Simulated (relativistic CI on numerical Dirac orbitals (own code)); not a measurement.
Radial Dirac CI calculation of Rf5+: levels, rates and radial parameters.

Command:

```sh
python run_levels.py task.json out
```

Input:

```
atom Rf  Z=104  charge=5  electrons=99
nucleus A=267  rms_radius_fm=5.9532
hamiltonian dirac-coulomb  breit=on  qed=on  c_scale=1
orbitals kli  potential=per-configuration
slater_scale 0.85
correlation p86
mixing on
configurations
  [Rn] 5f13
  [Xe] 4f14 5d10 5f14 6s2 6p5
  [Xe] 4f14 5d10 5f13 6s2 6p5 6d
  [Rn] 5f11 6d2
  [Rn] 5f12 6d
  [Rn] 5f12 7s
  [Rn] 5f12 5g
  [Xe] 4f14 5d10 5f13 6s2 6p4 6d2
  [Xe] 4f14 5d10 5f13 6s2 6p5 6f
  [Rn] 5f12 7p
  [Xe] 4f14 5d10 5f14 6s2 6p4 6d
  [Xe] 4f14 5d10 5f13 6s2 6p5 7s
  [Rn] 5f11 6f2
  [Rn] 5f12 7d
  [Rn] 5f12 8s
  [Rn] 5f12 6f
  [Xe] 4f14 5d10 5f13 6s 6p6 6d
  [Xe] 4f14 5d10 5f13 6s2 6p5 7p
  [Rn] 5f12 8p
  [Xe] 4f14 5d10 5f12 6s2 6p5 6d 7p
  [Xe] 4f14 5d10 5f14 6s2 6p4 6f
  [Rn] 5f11 6d 7s
  [Xe] 4f14 5d10 5f14 6s2 6p4 7s
  [Xe] 4f14 5d10 5f12 6s2 6p5 7s 7p
  [Rn] 5f12 7f
  [Xe] 4f14 5d10 5f13 6s2 6p4 6d 7s
  [Rn] 5f12 9s
  [Rn] 5f12 8d
  [Xe] 4f14 5d10 5f14 6s 6p6
  [Xe] 4f14 5d10 5f13 6s2 6p4 7s2
  [Xe] 4f14 5d10 5f13 6s 6p6 6f
  [Rn] 5f12 9p
  [Xe] 4f14 5d10 5f13 6s2 6p5 7d
  [Xe] 4f14 5d10 5f13 6s2 6p5 8s
  [Rn] 5f11 7s2
  [Xe] 4f14 5d10 5f14 5g 6s2 6p4
  [Xe] 4f14 5d10 5f12 6s2 6p5 6f 7s
  [Xe] 4f14 5d10 5f13 6s2 6p5 8p
  [Xe] 4f14 5d10 5f14 6s2 6p4 7p
  [Xe] 4f14 5d10 5f13 6s2 6p4 7s 7p
end
```

Hardware: one thread of Intel Xeon Platinum 8488C, on a shared host. Rates were computed among at most 200 levels.

**Question.** How large is the problem, and how long does it take?

**Answer.** 15206 determinants at the lowest M give 15206 levels; 393 SCF iterations in all; about 37 s of CPU and 0.86 GiB at the peak.
